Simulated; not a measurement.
The input (input.yaml):

```yaml
crystal:
  periodic: [false, false, false]
  atoms:
    - { symbol: Ti, position_ang: [0.0, 0.0, 0.0] }
    - { symbol: Cl, position_ang: [0.0, 0.0, 2.72] }
    - { symbol: O, position_ang: [1.8106, 0.0, -0.6394] }
    - { symbol: H, position_ang: [2.1269, -0.9521, -0.756] }
    - { symbol: O, position_ang: [-0.9043, 1.5667, -0.6394] }
    - { symbol: H, position_ang: [-1.8621, 1.336, -0.8617] }
    - { symbol: F, position_ang: [-0.8619, -1.4933, -0.6094] }
    - { symbol: Si, position_ang: [1.4475, 2.1829, 0.8703] }
    - { symbol: H, position_ang: [2.5705, 1.7294, 1.6856] }
    - { symbol: H, position_ang: [1.9516, 2.9242, -0.282] }
    - { symbol: H, position_ang: [0.5871, 3.0514, 1.6684] }
    - { symbol: H, position_ang: [0.8426, 1.2708, 2.1941] }
basis:
  gaussian: { orbitals: def2-SVP }
hamiltonian:
  xc: pbe
relax:
  f_tol: 0.15
  max_steps: 25
  restrain:
    - { distance: [0, 7], at: 2.46, k: 30.0 }
    - { distance: [11, 1], at: 1.37, k: 30.0 }
    - { distance: [0, 1], at: 3.57, k: 30.0 }
    - { distance: [11, 7], at: 2.66, k: 30.0 }
```

Launched with:

```bash
$ dft run input.yaml --threads 4 --pin off --max-ram 5120MiB --backend cpu --events-out ev --progress --plain --runs-dir out
```

Hardware: 4 threads of Arm Neoverse V1, with other jobs on the host.

Question: Roughly how long does this run take, and how much memory?

Answer: 38 s, with a peak of 0.23 GiB, for 11 ionic steps.
